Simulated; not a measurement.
Relaxation of GeH5Si (intended: SMILES [SiH2][GeH3]; positions of Si1 and Ge2 exchanged). Method: r2SCAN0/def2-TZVP, unrestricted.

Input:
```yaml
crystal:
  periodic: [false, false, false]
  atoms:
    - { symbol: Si, position_ang: [-0.9016, 0.0783, 0.0515] }
    - { symbol: Ge, position_ang: [1.386, -0.1425, 0.3501] }
    - { symbol: H, position_ang: [2.1642, 0.9747, -0.187] }
    - { symbol: H, position_ang: [1.9492, -1.3751, -0.2014] }
    - { symbol: H, position_ang: [-1.7081, -0.2934, 1.2663] }
    - { symbol: H, position_ang: [-1.3433, 1.4847, -0.2367] }
    - { symbol: H, position_ang: [-1.5463, -0.7266, -1.043] }
basis:
  gaussian: { orbitals: def2-TZVP }
hamiltonian:
  xc: r2scan0
magnetization:
  spin_polarized: true
  initial_magnetization: 1
relax:
  f_tol: 0.004
  max_steps: 150
  escape_saddle: false
```

Output:

```
[...]
reference -64474.69532361 eV, -2369.4013506246 hartree; 26, 25 occupied and 89, 90 virtual orbitals, 889 factors
relax step   5: F+E_penalty+E_count = -64474.69531230 eV  Δ(F+E_penalty+E_count) = -6.699e-3 eV  max|allowed force component| = 3.990e-2 eV/Å  Δτ_max = 0.1617 Å  (33 SCF iters, accepted)
these checks for a lower state are left out or cut short: starts, cluster_reference, orbital_swaps, neighbouring_geometries, increment
integrals: 0.04 GiB planned
889 factors; their error is unknown
mean field: 0.59 GiB planned
mean field -64474.69635403 eV, -2369.4013884916 hartree, gradient 7.3e-5 eV, S^2 0.755704; 0 other end points of the search recorded, 0 dependent functions left out
the calculation of the forces begins
reference -64474.69636534 eV, -2369.4013889073 hartree; 26, 25 occupied and 89, 90 virtual orbitals, 889 factors
relax step   6: F+E_penalty+E_count = -64474.69635403 eV  Δ(F+E_penalty+E_count) = -1.042e-3 eV  max|allowed force component| = 2.478e-2 eV/Å  Δτ_max = 0.0290 Å  (31 SCF iters, accepted)
these checks for a lower state are left out or cut short: starts, cluster_reference, orbital_swaps, neighbouring_geometries, increment
integrals: 0.04 GiB planned
889 factors; their error is unknown
mean field: 0.59 GiB planned
mean field -64474.70151571 eV, -2369.4015781799 hartree, gradient 2.7e-5 eV, S^2 0.755695; 0 other end points of the search recorded, 0 dependent functions left out
the calculation of the forces begins
reference -64474.70152700 eV, -2369.4015785950 hartree; 26, 25 occupied and 89, 90 virtual orbitals, 889 factors
relax step   7: F+E_penalty+E_count = -64474.70151571 eV  Δ(F+E_penalty+E_count) = -5.162e-3 eV  max|allowed force component| = 1.452e-2 eV/Å  Δτ_max = 0.1166 Å  (33 SCF iters, accepted)
these checks for a lower state are left out or cut short: starts, cluster_reference, orbital_swaps, neighbouring_geometries, increment
integrals: 0.04 GiB planned
889 factors; their error is unknown
mean field: 0.59 GiB planned
mean field -64474.69861505 eV, -2369.4014715827 hartree, gradient 2.6e-5 eV, S^2 0.755624; 0 other end points of the search recorded, 0 dependent functions left out
the calculation of the forces begins
reference -64474.69862633 eV, -2369.4014719972 hartree; 26, 25 occupied and 89, 90 virtual orbitals, 889 factors
relax step   8: F+E_penalty+E_count = -64474.69861505 eV  Δ(F+E_penalty+E_count) = +2.901e-3 eV  max|allowed force component| = 3.036e-1 eV/Å  Δτ_max = 0.1951 Å  (34 SCF iters, rejected (line search))
these checks for a lower state are left out or cut short: starts, cluster_reference, orbital_swaps, neighbouring_geometries, increment
integrals: 0.04 GiB planned
889 factors; their error is unknown
mean field: 0.59 GiB planned
mean field evaluation 64: about -64474.7041 eV, gradient 1.1e-1 eV
mean field -64474.70414058 eV, -2369.4016746424 hartree, gradient 1.8e-5 eV, S^2 0.755667; 0 other end points of the search recorded, 0 dependent functions left out
the calculation of the forces begins
reference -64474.70415187 eV, -2369.4016750571 hartree; 26, 25 occupied and 89, 90 virtual orbitals, 889 factors
relax step   9: F+E_penalty+E_count = -64474.70414058 eV  Δ(F+E_penalty+E_count) = -2.625e-3 eV  max|allowed force component| = 2.945e-2 eV/Å  Δτ_max = 0.0975 Å  (34 SCF iters, accepted)
these checks for a lower state are left out or cut short: starts, cluster_reference, orbital_swaps, neighbouring_geometries, increment
integrals: 0.04 GiB planned
889 factors; their error is unknown
mean field: 0.59 GiB planned
mean field -64474.70517221 eV, -2369.4017125538 hartree, gradient 1.3e-5 eV, S^2 0.755615; 0 other end points of the search recorded, 0 dependent functions left out
the calculation of the forces begins
reference -64474.70518348 eV, -2369.4017129683 hartree; 26, 25 occupied and 89, 90 virtual orbitals, 889 factors
relax step  10: F+E_penalty+E_count = -64474.70517221 eV  Δ(F+E_penalty+E_count) = -1.032e-3 eV  max|allowed force component| = 1.096e-1 eV/Å  Δτ_max = 0.0953 Å  (33 SCF iters, accepted)
these checks for a lower state are left out or cut short: starts, cluster_reference, orbital_swaps, neighbouring_geometries, increment
integrals: 0.04 GiB planned
889 factors; their error is unknown
mean field: 0.59 GiB planned
mean field -64474.70601116 eV, -2369.4017433848 hartree, gradient 1.4e-5 eV, S^2 0.755615; 0 other end points of the search recorded, 0 dependent functions left out
the calculation of the forces begins
reference -64474.70602243 eV, -2369.4017437991 hartree; 26, 25 occupied and 89, 90 virtual orbitals, 889 factors
relax step  11: F+E_penalty+E_count = -64474.70601116 eV  Δ(F+E_penalty+E_count) = -8.390e-4 eV  max|allowed force component| = 5.120e-2 eV/Å  Δτ_max = 0.0095 Å  (28 SCF iters, accepted)
these checks for a lower state are left out or cut short: starts, cluster_reference, orbital_swaps, neighbouring_geometries, increment
integrals: 0.04 GiB planned
889 factors; their error is unknown
mean field: 0.59 GiB planned
mean field -64474.70656536 eV, -2369.4017637512 hartree, gradient 6.9e-5 eV, S^2 0.755643; 0 other end points of the search recorded, 0 dependent functions left out
the calculation of the forces begins
reference -64474.70657663 eV, -2369.4017641654 hartree; 26, 25 occupied and 89, 90 virtual orbitals, 889 factors
relax step  12: F+E_penalty+E_count = -64474.70656536 eV  Δ(F+E_penalty+E_count) = -5.542e-4 eV  max|allowed force component| = 3.198e-3 eV/Å  Δτ_max = 0.0260 Å  (30 SCF iters, accepted)
these checks for a lower state are left out or cut short: starts, cluster_reference, orbital_swaps, neighbouring_geometries, increment
integrals: 0.04 GiB planned
889 factors; their error is unknown
mean field: 0.59 GiB planned
mean field -64474.70673459 eV, -2369.4017699702 hartree, gradient 7.5e-5 eV, S^2 0.755636; 0 other end points of the search recorded, 0 dependent functions left out
the calculation of the forces begins
reference -64474.70674586 eV, -2369.4017703844 hartree; 26, 25 occupied and 89, 90 virtual orbitals, 889 factors
relax step  13: F+E_penalty+E_count = -64474.70673459 eV  Δ(F+E_penalty+E_count) = -1.692e-4 eV  max|allowed force component| = 5.497e-3 eV/Å  Δτ_max = 0.0333 Å  (30 SCF iters, accepted)
these checks for a lower state are left out or cut short: starts, cluster_reference, orbital_swaps, neighbouring_geometries, increment
integrals: 0.04 GiB planned
889 factors; their error is unknown
mean field: 0.59 GiB planned
mean field evaluation 96: about -64474.7068 eV, gradient 6.7e-5 eV
mean field -64474.70675008 eV, -2369.4017705396 hartree, gradient 6.7e-5 eV, S^2 0.755636; 0 other end points of the search recorded, 0 dependent functions left out
the calculation of the forces begins
reference -64474.70676135 eV, -2369.4017709537 hartree; 26, 25 occupied and 89, 90 virtual orbitals, 889 factors
relax step  14: F+E_penalty+E_count = -64474.70675008 eV  Δ(F+E_penalty+E_count) = -1.549e-5 eV  max|allowed force component| = 8.485e-3 eV/Å  Δτ_max = 0.0148 Å  (30 SCF iters, accepted)
these checks for a lower state are left out or cut short: starts, cluster_reference, orbital_swaps, neighbouring_geometries, increment
integrals: 0.04 GiB planned
889 factors; their error is unknown
mean field: 0.59 GiB planned
mean field -64474.70675421 eV, -2369.4017706913 hartree, gradient 5.3e-5 eV, S^2 0.755631; 0 other end points of the search recorded, 0 dependent functions left out
the calculation of the forces begins
reference -64474.70676548 eV, -2369.4017711055 hartree; 26, 25 occupied and 89, 90 virtual orbitals, 889 factors
relax step  15: F+E_penalty+E_count = -64474.70675421 eV  Δ(F+E_penalty+E_count) = -4.129e-6 eV  max|allowed force component| = 1.873e-3 eV/Å  Δτ_max = 0.0020 Å  (25 SCF iters, accepted)
integrals: 0.04 GiB planned
889 factors; their error is unknown
mean field: 0.59 GiB planned
mean field -64474.70675421 eV, -2369.4017706913 hartree, gradient 5.3e-5 eV, S^2 0.755631; 1 other end points of the search recorded, 0 dependent functions left out
the calculation of the forces begins
reference -64474.70676548 eV, -2369.4017711055 hartree; 26, 25 occupied and 89, 90 virtual orbitals, 889 factors
Total energy: -64474.70676548 eV, -2369.4017711055 hartree
Atom 0 at    -0.984765     0.121406     0.039609 Å, force    -0.000419     0.000909     0.000096 eV/Å
Atom 1 at     1.357306     0.000648     0.296071 Å, force    -0.001513    -0.000215    -0.000026 eV/Å
Atom 2 at     2.164900     0.831408    -0.706393 Å, force     0.000970    -0.000390    -0.000019 eV/Å
Atom 3 at     1.930256    -1.418351     0.369475 Å, force     0.001873    -0.000407    -0.000345 eV/Å
Atom 4 at    -1.623969    -0.629803     1.141716 Å, force    -0.000420    -0.000182     0.000450 eV/Å
Atom 5 at    -1.399223     1.539433     0.110450 Å, force    -0.000759     0.000124    -0.000287 eV/Å
Atom 6 at    -1.444404    -0.444641    -1.251128 Å, force     0.000267     0.000160     0.000130 eV/Å
Dipole moment:    -0.038265     0.001677    -0.004992 e Å
```

Vibrations at the relaxed geometry, end of the output:

```
the calculation of the forces begins
reference -64474.70671326 eV, -2369.4017691865 hartree; 26, 25 occupied and 89, 90 virtual orbitals, 889 factors
Total energy: -64474.70675771 eV, -2369.4017708200 hartree
Atom 0 at    -0.984765     0.121407     0.039609 Å, force    -0.000311     0.000924     0.000003 eV/Å
Atom 1 at     1.357306     0.000648     0.296071 Å, force    -0.001556    -0.000216     0.000070 eV/Å
Atom 2 at     2.164900     0.831408    -0.706393 Å, force     0.000956    -0.000406    -0.000059 eV/Å
Atom 3 at     1.930256    -1.418351     0.369475 Å, force     0.001895    -0.000412    -0.000365 eV/Å
Atom 4 at    -1.623969    -0.629803     1.141716 Å, force    -0.000437    -0.000193     0.000484 eV/Å
Atom 5 at    -1.399223     1.539433     0.110450 Å, force    -0.000797     0.000124    -0.000276 eV/Å
Atom 6 at    -1.444404    -0.444641    -1.251128 Å, force     0.000249     0.000179     0.000143 eV/Å
Dipole moment:    -0.038263     0.001677    -0.004990 e Å
Vibrations: 114.46 347.21 373.32 395.18 559.13 613.24 845.51 907.55 954.37 959.36 2154.49 2176.05 2239.07 2262.73 2270.66 cm⁻¹, zero-point energy 1.064548 eV
```

Outcome: it keeps the bonding that the shown geometry already has, which is not the intended one, SMILES [SiH3][GeH2]; minimum. The intended structure (SMILES [SiH2][GeH3]) lies 6.01 kcal/mol higher at this level. <S²> = 0.76. Bonds are judged by distance (1.2 times the sum of covalent radii, 1.32 for bridging hydrogen, 1.5 where pieces are held stiffly; atoms across a flat four-ring of two O, N, S or halogen bridges, and doubly bridged s-block atoms, are not joined).
